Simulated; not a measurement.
Species: BH3, charge 0, multiplicity 3. 
Coordinates optimised at B3LYP-D3(BJ)/def2-TZVP:
```xyz
4

B      0.1196     0.2044     0.0574
H     -1.0397    -0.3250     0.1663
H     -0.1876    -0.9329     0.5557
H      0.6295     0.2360    -1.0091
```
Charge 0, spin multiplicity 3.

Parts of the frozen-core correlation energy in cc-pVDZ (hartree). Frozen orbitals: 1; correlated occupied orbitals by spin: 4 and 2; virtual: 24 and 26.

```csv
term,value
reference (HF),-26.26069
MP2 opposite-spin,…
MP2 same-spin,-0.01587
CCSD correlation,…
(T),-0.00198
CCSDT minus CCSD(T),-0.00050
CCSDT(Q) minus CCSD(T),-0.00055
T1 diagnostic,…
largest doubles amplitude,0.033
<S^2> of the reference,2.007
```

### Question
Some entries are withheld; supply them.

### Answer

- MP2 opposite-spin, value: -0.06880
- CCSD correlation, value: -0.10648
- T1 diagnostic, value: 0.009
